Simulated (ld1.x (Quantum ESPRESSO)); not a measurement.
How hard is this zirconium TM potential?

Zr, norm-conserving Troullier–Martins (Kleinman–Bylander form), made with ld1.x (Quantum ESPRESSO) 7.5 (Wu–Cohen, fully relativistic). Core [Ar] 3d10, reference 4s2 4p6 4d2 5s2 5p0. Waves: 4s (bound): rc 1.30 bohr; 4p (bound): rc 2.35 bohr; 4d (bound): rc 2.50 bohr. Local part: all-electron potential smoothed inside 1.25 bohr (lloc = -2). Core correction: a·sin(br)/r model core, default radius (core density twice the valence density).

Open shells are filled in proportion to 2j + 1 (rel_dist='average').

Occupied shells without a wave of their own: 5s. They enter only through the test configuration that unscreens the potential, and ld1.x also counts them in the model core charge.

The pseudo-atom Hamiltonian at the reference potential is diagonalised in spherical Bessel functions j_l(qr) that vanish at 20 bohr, with q² up to the cutoff. All-electron valence levels (Ry): 4s -4.0019, 5s -0.3290, 4p1/2 -2.4720, 5p1/2 -0.1111, 4p3/2 -2.3407, 5p3/2 -0.1035, 4d3/2 -0.2707, 4d5/2 -0.2612.

Question: How do the lowest levels (Ry) of each channel move with the cutoff, and are there ghosts?

Answer:

```csv
cutoff (Ry),s #1,s #2,p1/2 #1,p1/2 #2,p1/2 #3,p3/2 #1,p3/2 #2,d3/2 #1,d3/2 #2,d5/2 #1,d5/2 #2,f #1,Σ f·Δε (mRy)
8,-3.5495,-0.3013,-2.1134,-0.0813,0.0509,-2.0368,-0.0780,-0.0891,0.0601,-0.0875,0.0602,0.1022,3253.2
15,-3.6945,-0.3071,-2.4512,-0.1092,0.0438,-2.3259,-0.1025,-0.2178,0.0527,-0.2116,0.0529,0.1022,867.7
25,-3.9224,-0.3257,-2.4716,-0.1129,0.0429,-2.3403,-0.1053,-0.2671,0.0510,-0.2578,0.0512,0.1022,181.6
40,-3.9799,-0.3312,-2.4718,-0.1131,0.0429,-2.3404,-0.1054,-0.2692,0.0509,-0.2597,0.0512,0.1022,50.5
60,-3.9898,-0.3326,-2.4718,-0.1131,0.0429,-2.3405,-0.1054,-0.2693,0.0509,-0.2598,0.0512,0.1022,27.5
90,-4.0009,-0.3341,-2.4718,-0.1131,0.0429,-2.3405,-0.1054,-0.2693,0.0509,-0.2598,0.0512,0.1022,2.4
120,-4.0012,-0.3341,-2.4718,-0.1131,0.0429,-2.3405,-0.1054,-0.2693,0.0509,-0.2598,0.0512,0.1022,1.7
180,-4.0019,-0.3342,-2.4718,-0.1131,0.0429,-2.3405,-0.1054,-0.2693,0.0509,-0.2598,0.0512,0.1022,0.1
400,-4.0019,-0.3342,-2.4718,-0.1131,0.0429,-2.3405,-0.1054,-0.2693,0.0509,-0.2598,0.0512,0.1022,0.0
```

Result: no extra level below or beside the all-electron valence levels (s, p1/2, p3/2, d3/2, d5/2, f tested); 10 mRy is reached at 80 Ry and 1 mRy at 140 Ry.

ld1.x takes every shell without a wave as core, so the model core holds the 5s electrons as well and exchange and correlation see them twice. This cancels in the reference configuration, but the file is broken for other ones, and its errors say nothing about a proper core correction. Its largest configuration-test error is -2125 meV.

Cost: the calculation behind this took 1.6 s of wall time on one thread (processor not recorded).
